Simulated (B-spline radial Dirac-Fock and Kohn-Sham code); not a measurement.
## Rn⁷⁺: non-radiative channels of the N1 vacancy

System: Rn⁷⁺, configuration [Xe] 4f14 5d10 6s1.

Model: a relativistic independent-particle model: LDA orbitals of the hole state, radiative multipoles to third order, Auger rates from the Coulomb interaction with a continuum orbital, Dirac-Fock energies. Program: a radial atomic solver. Kinetic energies are configuration averages from the vacuum level; the two-hole energies are estimated from single-hole states.

| transition | kinetic energy (eV) | width (meV) | share (%) |
| --- | --- | --- | --- |
| N1-N3O2 | 16.36 | 1030 | 11.8 |
| N1-N2P1 | 24.51 | 93.4 | 1.1 |
| N1-N3O3 | 51.23 | 1040 | 11.9 |
| N1-N3O4 | 134.5 | 906 | 10.4 |
| N1-N3O5 | 139.6 | 1140 | 13.1 |
| N1-N4N6 | 169.4 | 70.3 | 0.8 |
| N1-N4N7 | 173.1 | 96.4 | 1.1 |
| N1-N3P1 | 181.9 | 88.5 | 1.0 |
| N1-N4O1 | – | 311 | 3.6 |
| N1-N5N6 | 196.0 | 111 | 1.3 |
| N1-N5N7 | 205.0 | 128 | 1.5 |
| N1-N5O1 | – | 436 | 5.0 |
| N1-N4O2 | 249.0 | 104 | 1.2 |
| N1-N5O2 | 278.0 | 174 | 2.0 |
| N1-N4O3 | 283.2 | 126 | 1.5 |
| N1-N5O3 | 312.7 | 145 | 1.7 |
| N1-N6N6 | 502.1 | 161 | 1.8 |
| N1-N6N7 | 508.1 | 311 | 3.6 |
| N1-N7N7 | 515.8 | 266 | 3.0 |
| N1-N6O1 | – | 361 | 4.1 |
| N1-N7O1 | – | 470 | 5.4 |
| N1-N6O3 | 618.4 | 201 | 2.3 |
| N1-N7O3 | 625.3 | 216 | 2.5 |
| N1-O1O5 | – | 69.7 | 0.8 |

A dash stands for an energy that rests on an unreliable hole state.

Coster-Kronig rates are the weakest part of this model and often come out 1.5 to 2.5 times too large. The listed channels hold 92 % of the non-radiative rate. Summed by principal shells, of 8.72 eV in all: NNO 80.1 %, NNN 13.1 %, NNP 3.4 %, NOO 3.2 %, NOP 0.2 %.

Values without a named source are computed, but for edge energies of neutral atoms, which are taken from tables.
